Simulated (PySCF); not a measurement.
C5H5, charge +1, singlet, at a GFN2-xTB geometry (a state made from the parent by changing its charge); MP2/def2-SVPD run with PySCF.

Here is a job for PySCF.
```python
from pyscf import gto, scf, mp

mol = gto.Mole()
mol.atom = '''
    C    -0.532056   -0.863457    0.143886
    C     0.604183   -1.180114   -0.354385
    C     1.059436    0.254638   -0.272725
    C     0.084610    1.121496    0.090471
    C    -1.197244    0.376598    0.363526
    H     1.177868   -2.036256   -0.638436
    H     2.100666    0.462610   -0.461339
    H     0.188987    2.180841    0.248238
    H    -2.003559    0.583503   -0.346066
    H    -1.577534    0.554329    1.372966
'''
mol.basis = 'def2-svpd'
mol.charge = 1
mol.spin = 0
mol.verbose = 5
mol.build()

mf = scf.RHF(mol)
mf.kernel()

pt = mp.MP2(mf, frozen=5)
pt.kernel()
print('E(MP2) = %.10f' % pt.e_tot)
```

It wrote (shortened):

```
PySCF version 2.14.0

[INPUT] verbose = 5
[INPUT] max_memory = 4000
[INPUT] num. atoms = 10
[INPUT] num. electrons = 34
[INPUT] charge = 1
[INPUT] spin (= nelec alpha-beta = 2S) = 0
[INPUT] symmetry False subgroup None
[INPUT] Mole.unit = angstrom
[INPUT] Symbol           X                Y                Z      unit          X                Y                Z       unit  Magmom
[...]
[INPUT] ---------------- BASIS SET ----------------
[INPUT] l, kappa, [nprim/nctr], expnt,             c_1 c_2 ...
[INPUT] C
[...]
                                186.29004992      0.040638409211
                                42.251176346      0.18025593888
                                11.676557932      0.46315121755
                                3.5930506482      0.44087173314
[...]
                                2.0103545142      0.21117025112
                                0.54771004707     0.51328172114
[...]
[INPUT] H
[...]
                                1.9622572         0.13796524
                                0.44453796        0.47831935
[...]
nuclear repulsion = 150.61450151817
number of shells = 60
number of NR pGTOs = 200
number of NR cGTOs = 140
basis = def2-svpd
ecp = {}

******** <class 'pyscf.scf.hf.RHF'> ********
method = RHF
initial guess = minao
damping factor = 0
level_shift factor = 0
DIIS = <class 'pyscf.scf.diis.CDIIS'>
diis_start_cycle = 1
diis_space = 8
diis_damp = 0
SCF conv_tol = 1e-09
SCF conv_tol_grad = None
SCF max_cycles = 50
direct_scf = True
direct_scf_tol = 1e-13
Set gradient conv threshold to 3.16228e-05
Initial guess from minao.
E1 = -554.5685093687389  E2 = 210.49630959831103  Ecoul = 238.88449316173526  Exc = -28.388183563424235
init E= -193.457698252258
cond(S) = 204583.7707236111
[...]
  mo_energy =
[-11.32168735 -11.31856817 -11.30978743 -11.30571403 -11.30548471
  -1.71418366  -1.23819012  -1.14613393  -0.77432494  -0.74391597
  -0.57197545  -0.55234532  -0.49042131  -0.43053927  -0.35631876
  -0.33760557  -0.19644761  -0.0696668    0.0211342    0.08528398
   0.11429057   0.12433305   0.12675532   0.13689611   0.15258564
   0.18719494   0.19359995   0.24661774   0.24919539   0.25180824
   0.26084205   0.26554542   0.27458487   0.29424315   0.31932829
   0.33457264   0.33745111   0.35057641   0.3575944    0.36899233
   0.3970174    0.40533448   0.40975582   0.41915362   0.43150981
   0.44445564   0.4523195    0.4601033    0.47103724   0.47884399
   0.48971483   0.49981182   0.50512064   0.51888786   0.53811852
   0.55127252   0.5588999    0.56620328   0.57440475   0.57953596
   0.58982946   0.60103432   0.61030406   0.6365963    0.64795087
   0.67069509   0.68698539   0.69703476   0.71577268   0.72949472
   0.76499913   0.78436769   0.80033961   0.81938182   0.86784596
   1.01960614   1.03465414   1.04866461   1.08656232   1.11094462
   1.12003744   1.13694103   1.14984176   1.17585708   1.1815084
   1.20409246   1.21114807   1.23936846   1.25650231   1.28142974
   1.29305863   1.30786188   1.3224671    1.35521925   1.37538339
   1.4126611    1.44987816   1.49603606   1.60382811   1.6691607
   1.71856554   1.7497029    1.78655747   1.83013882   1.83955411
   1.85455799   1.95613044   2.00846408   2.02664857   2.04241722
   2.05103859   2.11313021   2.14981959   2.1883966    2.21585417
   2.29447798   2.31834786   2.36871915   2.43018518   2.48572804
   2.513445     2.55523034   2.58969679   2.6098685    2.63062778
   2.72920958   2.7574182    2.79336822   2.79676568   2.88677865
   2.9666136    3.02296512   3.13703059   3.18277299   3.2567516
   3.36043294   3.37403398   3.47517857   3.56824511   3.8565796 ]
E1 = -543.7075837275577  E2 = 201.53331800501365  Ecoul = 228.5375969838745  Exc = -27.00427897886084
cycle= 1 E= -191.559764204374  delta_E=  1.9  |g|= 0.58  |ddm|= 4.29
[...]
  mo_energy =
[-1.18697163e+01 -1.16558370e+01 -1.16283026e+01 -1.16055741e+01
 -1.15419464e+01 -1.57067139e+00 -1.35143166e+00 -1.26334875e+00
 -1.05223600e+00 -1.03705810e+00 -9.40820317e-01 -9.33244978e-01
 -9.30432202e-01 -8.38902913e-01 -7.77456641e-01 -7.64128368e-01
 -6.26978495e-01 -3.14979003e-01 -2.01921245e-01 -7.88179460e-02
 -6.76119840e-02 -3.57232401e-02 -2.84050910e-02 -1.47418501e-02
 -7.21763058e-03  8.29370428e-03  1.52987653e-02  5.38918674e-02
  6.80545673e-02  7.40668138e-02  9.17097184e-02  9.64305346e-02
  1.06029183e-01  1.13406774e-01  1.41789005e-01  1.46903720e-01
  1.60484715e-01  1.71054774e-01  1.81278134e-01  1.97203633e-01
  2.25902613e-01  2.31527373e-01  2.34945743e-01  2.42460483e-01
  2.63909541e-01  2.71142180e-01  2.77385520e-01  2.83622154e-01
  2.89665658e-01  3.04484950e-01  3.12427167e-01  3.13393841e-01
  3.19618307e-01  3.37528188e-01  3.43422190e-01  3.65657293e-01
  3.70707737e-01  3.84050946e-01  3.88728827e-01  3.95658772e-01
  3.99396505e-01  4.20667719e-01  4.29834485e-01  4.43097821e-01
  4.57554699e-01  4.90959316e-01  5.01895796e-01  5.10005111e-01
  5.14225417e-01  5.27635418e-01  5.71331205e-01  5.93976671e-01
  6.13269876e-01  6.45680525e-01  6.78769685e-01  7.88358288e-01
  8.03672861e-01  8.20876113e-01  8.37716059e-01  8.79454044e-01
  9.01446685e-01  9.17493229e-01  9.30666141e-01  9.40132923e-01
  9.51923320e-01  9.67049249e-01  9.68821388e-01  9.86949564e-01
  1.01818824e+00  1.06077824e+00  1.08057183e+00  1.08664844e+00
  1.09614975e+00  1.12264744e+00  1.15006236e+00  1.17579601e+00
  1.21497627e+00  1.28433946e+00  1.37130542e+00  1.43020291e+00
  1.47917497e+00  1.53063364e+00  1.53501919e+00  1.56268826e+00
  1.59722453e+00  1.63157876e+00  1.64193889e+00  1.73808731e+00
  1.76925566e+00  1.79632130e+00  1.83775984e+00  1.87080133e+00
  1.89660467e+00  1.95397430e+00  1.97630823e+00  2.06645205e+00
  2.08468521e+00  2.12728384e+00  2.18054244e+00  2.24476329e+00
  2.27571958e+00  2.29765432e+00  2.32318418e+00  2.35271202e+00
  2.39084713e+00  2.46891832e+00  2.51750045e+00  2.54138759e+00
  2.55853042e+00  2.63180471e+00  2.68397870e+00  2.72413573e+00
[...]
  1.96403244e+00  2.00754963e+00  2.03456728e+00  2.11583489e+00
  2.13792714e+00  2.18181070e+00  2.24832663e+00  2.30575158e+00
  2.33344463e+00  2.37120962e+00  2.38958296e+00  2.42470110e+00
  2.45573141e+00  2.53917843e+00  2.58497632e+00  2.60945769e+00
  2.62280408e+00  2.71202001e+00  2.78028187e+00  2.82621453e+00
  2.96713774e+00  3.01178159e+00  3.08580206e+00  3.18999128e+00
  3.20815061e+00  3.28211376e+00  3.38549023e+00  3.67893933e+00]
E1 = -547.1218273166984  E2 = 204.8178536469466  Ecoul = 232.1592895395632  Exc = -27.3414358926166
cycle= 14 E= -191.689472151582  delta_E= -1.55e-09  |g|= 1.39e-05  |ddm|= 0.000253
[...]
  mo_energy =
[-1.15863353e+01 -1.15210588e+01 -1.14914540e+01 -1.14835442e+01
 -1.14776155e+01 -1.44224108e+00 -1.24282893e+00 -1.17559190e+00
 -9.91252471e-01 -9.71385899e-01 -8.69802926e-01 -8.62043329e-01
 -8.53236005e-01 -7.95943792e-01 -7.29336646e-01 -6.84432212e-01
 -5.64953846e-01 -1.91689642e-01 -1.17832704e-01 -5.29572601e-02
 -2.83984033e-02 -1.45953391e-02 -1.20268270e-02  3.30933811e-03
  4.76771897e-03  3.16990909e-02  3.87392204e-02  8.37596920e-02
  9.09256084e-02  1.02471656e-01  1.06162315e-01  1.12067718e-01
  1.16525666e-01  1.37390369e-01  1.68218765e-01  1.73200999e-01
  1.92955382e-01  1.93560278e-01  2.02764557e-01  2.25417686e-01
  2.35837650e-01  2.54577407e-01  2.63427037e-01  2.70719236e-01
  2.81126862e-01  2.88182639e-01  2.92558455e-01  3.05672303e-01
  3.14824672e-01  3.19227070e-01  3.29489454e-01  3.37753367e-01
  3.44062388e-01  3.58970012e-01  3.73497064e-01  3.84566953e-01
  4.00428554e-01  4.03076982e-01  4.04065259e-01  4.16320425e-01
  4.28225993e-01  4.45630413e-01  4.49369824e-01  4.73469599e-01
  4.78524590e-01  5.08979742e-01  5.22786311e-01  5.32570126e-01
  5.44200656e-01  5.68917377e-01  6.00804746e-01  6.12303463e-01
  6.31619797e-01  6.59473985e-01  7.00009406e-01  8.44192856e-01
  8.58599525e-01  8.82968774e-01  9.04179793e-01  9.49127616e-01
  9.56639620e-01  9.75884294e-01  9.83167298e-01  9.96804271e-01
  1.01201277e+00  1.02248535e+00  1.02416842e+00  1.04346797e+00
  1.07282893e+00  1.10795079e+00  1.11790257e+00  1.13395454e+00
  1.13769503e+00  1.18185013e+00  1.21058587e+00  1.23084984e+00
  1.27232170e+00  1.31769272e+00  1.42240229e+00  1.48355953e+00
  1.52781448e+00  1.57620015e+00  1.60117342e+00  1.64250408e+00
  1.65373844e+00  1.67807687e+00  1.74632912e+00  1.80851984e+00
  1.83563927e+00  1.85217480e+00  1.88169887e+00  1.93268776e+00
  1.96403166e+00  2.00755027e+00  2.03456744e+00  2.11583507e+00
  2.13792705e+00  2.18181088e+00  2.24832650e+00  2.30575141e+00
  2.33344431e+00  2.37120957e+00  2.38958139e+00  2.42470083e+00
  2.45573124e+00  2.53917838e+00  2.58497643e+00  2.60945772e+00
  2.62280428e+00  2.71201982e+00  2.78028065e+00  2.82621311e+00
  2.96713785e+00  3.01178125e+00  3.08580159e+00  3.18999065e+00
  3.20815048e+00  3.28211305e+00  3.38549013e+00  3.67893958e+00]
E1 = -547.1218303884474  E2 = 204.8178567184436  Ecoul = 232.1592915397049  Exc = -27.341434821261288
cycle= 15 E= -191.689472151834  delta_E= -2.52e-10  |g|= 5.57e-06  |ddm|= 9.39e-05
[...]
  mo_energy =
[-1.15863322e+01 -1.15210616e+01 -1.14914529e+01 -1.14835456e+01
 -1.14776157e+01 -1.44224111e+00 -1.24282891e+00 -1.17559187e+00
 -9.91253136e-01 -9.71386044e-01 -8.69803115e-01 -8.62043298e-01
 -8.53235689e-01 -7.95944164e-01 -7.29336963e-01 -6.84432207e-01
 -5.64953990e-01 -1.91688829e-01 -1.17832843e-01 -5.29572605e-02
 -2.83984990e-02 -1.45954380e-02 -1.20269550e-02  3.30933932e-03
  4.76773156e-03  3.16991099e-02  3.87394646e-02  8.37595535e-02
  9.09255290e-02  1.02471503e-01  1.06162303e-01  1.12067616e-01
  1.16525614e-01  1.37390461e-01  1.68218726e-01  1.73201101e-01
  1.92955268e-01  1.93560313e-01  2.02764469e-01  2.25417683e-01
  2.35837600e-01  2.54577469e-01  2.63427026e-01  2.70719249e-01
  2.81126705e-01  2.88182567e-01  2.92558406e-01  3.05672163e-01
  3.14824644e-01  3.19227119e-01  3.29489482e-01  3.37753561e-01
  3.44062320e-01  3.58969874e-01  3.73497091e-01  3.84567026e-01
  4.00428421e-01  4.03076857e-01  4.04065350e-01  4.16320481e-01
  4.28225987e-01  4.45630483e-01  4.49369701e-01  4.73469506e-01
  4.78524695e-01  5.08979577e-01  5.22786153e-01  5.32570024e-01
  5.44200545e-01  5.68917672e-01  6.00804666e-01  6.12303531e-01
  6.31619752e-01  6.59473828e-01  7.00009161e-01  8.44192402e-01
  8.58599274e-01  8.82968851e-01  9.04179810e-01  9.49127904e-01
  9.56639494e-01  9.75884177e-01  9.83167359e-01  9.96804399e-01
  1.01201247e+00  1.02248571e+00  1.02416850e+00  1.04346859e+00
  1.07282902e+00  1.10795066e+00  1.11790235e+00  1.13395429e+00
  1.13769488e+00  1.18185010e+00  1.21058560e+00  1.23084995e+00
  1.27232156e+00  1.31769216e+00  1.42240229e+00  1.48355931e+00
  1.52781393e+00  1.57619968e+00  1.60117316e+00  1.64250421e+00
  1.65373850e+00  1.67807701e+00  1.74632970e+00  1.80851980e+00
  1.83563907e+00  1.85217464e+00  1.88169841e+00  1.93268762e+00
  1.96403152e+00  2.00755016e+00  2.03456749e+00  2.11583476e+00
  2.13792702e+00  2.18181087e+00  2.24832656e+00  2.30575122e+00
  2.33344394e+00  2.37120910e+00  2.38958148e+00  2.42470102e+00
  2.45573124e+00  2.53917793e+00  2.58497600e+00  2.60945742e+00
  2.62280403e+00  2.71201989e+00  2.78028063e+00  2.82621342e+00
  2.96713752e+00  3.01178100e+00  3.08580192e+00  3.18999120e+00
  3.20815044e+00  3.28211295e+00  3.38548955e+00  3.67893892e+00]
E1 = -547.1218321766261  E2 = 204.81785850659793  Ecoul = 232.15929362175297  Exc = -27.341435115155036
Extra cycle  E= -191.689472151858  delta_E= -2.44e-11  |g|= 3.44e-06  |ddm|= 1.67e-05
converged SCF energy = -191.689472151858

******** <class 'pyscf.mp.mp2.RMP2'> ********
nocc = 12, nmo = 135
frozen orbitals 5
transform (ia|jb) incore
E(RMP2) = -192.337919652969  E_corr = -0.648447501110458
E(SCS-RMP2) = -192.32794725553  E_corr = -0.63847510367194
E_corr(same-spin) = -0.16114834345455
E_corr(oppo-spin) = -0.487299157655908
E(MP2) = -192.3379196530
```
